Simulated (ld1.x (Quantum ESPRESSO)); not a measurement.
## PBEsol PAW dataset for palladium (Pd), scalar-relativistic all-electron reference.

ld1.x (Quantum ESPRESSO) 7.5 input, shortened:

```
&input
   title='Pd', zed=46., rel=1, dft='PBESOL', iswitch=3,
   config='[Kr] 4d10 5s0'
 /
 &inputp
   pseudotype=3, lpaw=.true., tm=.true., lloc=-2, rcloc=1.05,
   nlcc=.true., rcore=1.20,
   which_augfun='PSQ', rmatch_augfun_nc=.true.
 /
6
5S  1  0   0.00   0.00  1.95  2.70  0.0
5S  1  0   0.00   0.50  1.95  2.70  0.0
4P  2  1   6.00   0.00  1.40  1.90  0.0
4P  2  1   0.00  -2.90  1.40  1.90  0.0
4D  3  2  10.00   0.00  1.05  1.25  0.0
4D  3  2   0.00   0.10  1.05  1.25  0.0
 &test
   configts(1)='4p6 4d10 5s0'
 /
```

All-electron outer shells of the reference configuration (PBEsol, scalar-relativistic, ld1.x):

| shell | level (eV) | outermost node (bohr) | outermost maximum (bohr) |
| --- | --- | --- | --- |
| 4s | -85.25 | 0.45 | 0.85 |
| 4p | -51.14 | 0.46 | 0.91 |
| 4d | -4.05 | 0.45 | 1.10 |
| 5s | -3.30 | 1.15 | 2.67 |

Question: What does a ghost test show?

Answer: Ghost state, extra bound levels that the all-electron valence spectrum of the same l lacks: s at -411.7 eV (p not tested). A true bound ghost makes a file unfit for plane-wave use.

Question: Is the overlap operator S = 1 + Σ q|β⟩⟨β| positive definite (Bessel basis up to 400 Ry)?

Answer: No: its lowest eigenvalue is -0.551, in the p channel, so the generalised eigenproblem breaks down once the basis is large enough.

Question: Tests: 4p6 4d9 5s0; 4p6 4d8 5s0; 4p6 4d7 5s0; 4p5 4d10 5s0; 4p6 4d8 5s1; 4p6 4d9 5s1; 4p6 4d6 5s0. Which has the largest error in its energy relative to the reference configuration, and how large is it?

Answer: 4p6 4d6 5s0, with -99 meV (all-electron minus pseudo) on +113.61 eV.

Its overlap operator is not positive definite in a basis up to 400 Ry (lowest eigenvalue p -0.55), so the file is unfit for use: the generalised eigenproblem breaks down once the basis is large enough, and its test numbers describe a broken file.

The calculation behind this took 1.5 s (wall time) on one thread (processor not recorded).
